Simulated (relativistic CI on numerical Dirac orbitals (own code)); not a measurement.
Level scheme of Sg LXXXIII

Calculated at this level of theory: Dirac-Coulomb-Breit CI, separate exchange-only KLI orbitals for each configuration, model QED, unscaled Slater integrals (own radial code, finite nucleus).

CI space (outside the closed core [Ne]): 3s2 3p6 3d6, 3s2 3p5 3d7, 3s2 3p4 3d8, 3s 3p6 3d7, 3p6 3d8, 3s 3p5 3d8, 3s2 3p6 3d5 4s, 3s2 3p6 3d5 4p, 3s2 3p4 3d7 4s, 3s2 3p6 3d5 4d, 3s2 3p5 3d6 4s, 3s2 3p6 3d5 4f, 3s2 3p6 3d4 4s2, 3s2 3p6 3d5 5s, 3s2 3p5 3d5 4s2, 3s 3p6 3d6 4s. Levels of other configurations are missing.

The lowest level is 3s2 3p6 3d6 3F_4, with 43 % of that term; Hund's rules for 3s2 3p6 3d6 give 5D with J = 4, of which the calculation keeps J, while another term leads.

```
No.  Configuration  Term  J   E (Ry)   %  Next component (%)  Landé g
  1    3s2 3p6 3d6    3F  4   0.0000  43               22 5D    1.187
  2    3s2 3p6 3d6    3P  2   1.0727  35               23 3D    1.197
  3    3s2 3p6 3d6    3P  0   3.5967  60               32 1S         
  4    3s2 3p6 3d6    5D  4  27.2551  47               23 3H    1.170
  5    3s2 3p6 3d6    5D  3  27.3324  51               32 3F    1.274
  6    3s2 3p6 3d6    3H  6  27.9207  62               38 1I    1.076
  7    3s2 3p6 3d6    5D  1  27.9860  38               32 3P    1.173
  8    3s2 3p6 3d6    3G  5  28.0405  63               37 3H    1.112
  9    3s2 3p6 3d6    3F  2  29.0880  46               29 3P    0.999
 10    3s2 3p6 3d6    3D  3  29.2359  35               24 1F    1.058
 11    3s2 3p6 3d6    3P  0  30.2241  50               44 1S         
 12    3s2 3p6 3d6    1G  4  30.9305  51               25 3F    1.037
 13    3s2 3p6 3d6    3F  3  31.1917  60               35 1F    1.041
 14    3s2 3p6 3d6    3P  1  31.2488  77               19 3D    1.286
 15    3s2 3p6 3d6    1D  2  31.2919  33               26 3P    1.100
 16    3s2 3p6 3d6    5D  2  55.1870  66               19 3P    1.389
 17    3s2 3p6 3d6    5D  0  55.4802  68               29 1S         
 18    3s2 3p6 3d6    3H  4  55.6215  42               32 3F    1.094
 19    3s2 3p6 3d6    5D  3  56.0350  40               18 3G    1.189
 20    3s2 3p6 3d6    3H  5  56.0415  63               37 3G    1.068
 21    3s2 3p6 3d6    1I  6  56.2384  62               38 3H    1.036
 22    3s2 3p6 3d6    3F  3  57.0542  42               34 3G    0.979
 23    3s2 3p6 3d6    3D  1  57.2166  51               37 3P    0.962
 24    3s2 3p6 3d6    1G  4  57.2598  47               42 3G    1.017
 25    3s2 3p6 3d6    3F  2  57.5888  35               30 3P    1.034
 26    3s2 3p6 3d6    3F  2  59.0968  62               23 3P    0.894
 27    3s2 3p6 3d6    3F  4  59.6545  63               32 1G    1.141
 28    3s2 3p6 3d6    1D  2  61.6365  69               15 3P    1.032
 29    3s2 3p6 3d6    1S  0  63.9315  75               24 3P         
 30    3s2 3p5 3d7   5G°  6  65.9845  54              40 3H°    1.220
```

Energies count from the lowest computed level; ° marks odd parity.

The mean weight of the leading LS term, summed over parents, in these 30 levels is 53 %, and that of the leading jj configuration (from the same eigenvectors) 100 %, so jj coupling describes them better and the LS labels are nominal.

At this charge energies of transitions that change n are usually good to better than 1 %, and those within a shell (Δn = 0) to a few per cent.

LS names give the leading component of a level, which can be under half, so a name can repeat, a term be missing and a line seem to break the LS rules.

The run behind this took 1.1 s on one thread (processor not recorded).
